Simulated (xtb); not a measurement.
C₃H₆BNO₂, SMILES C/N=C1\COB1O. All values are semi-empirical tight-binding results from xtb (GFN2-xTB unless named), good for trends rather than for accurate numbers. Coordinates come from a GFN2-xTB optimisation. The structure was generated by enumeration; whether it is a known compound was not checked. Other conformers were not sampled.

Computed properties:
* **point group as xtb finds it**: Cs
* **orbital gap**: 2.93 eV
* **dipole moment**: 1.75 D
* **zero-point energy**: 60.3 kcal/mol
* **G − E(el) at 298.15 K (modified RRHO)**: 40.5 kcal/mol
* **static polarisability (D4 model)**: 61.4 bohr³
* **solvation energy, GFN2-xTB/ALPB(water)**: -7.3 kcal/mol
* **solvation energy, GFN2-xTB/ALPB(benzene)**: -6.6 kcal/mol

Task: Give the IR lines (harmonic; lines under 4 % of the strongest left out, lines within 3 cm⁻¹ merged). (An estimate is asked for; the answer gives what the named calculation found.)

Result: ν (cm⁻¹): 522 (w), 599 (s), 907 (m), 1026 (m), 1060 (m), 1112 (s), 1146 (m), 1222 (w), 1403 (vs), 1442 (m), 1466 (w), 1792 (m), 2914 (w), 2941 (w), 2953 (w), 3005 (w), 3592 (w) (against the strongest line: vs over 80 %, s over 45 %, m over 15 %, w over 4 %, vw less)
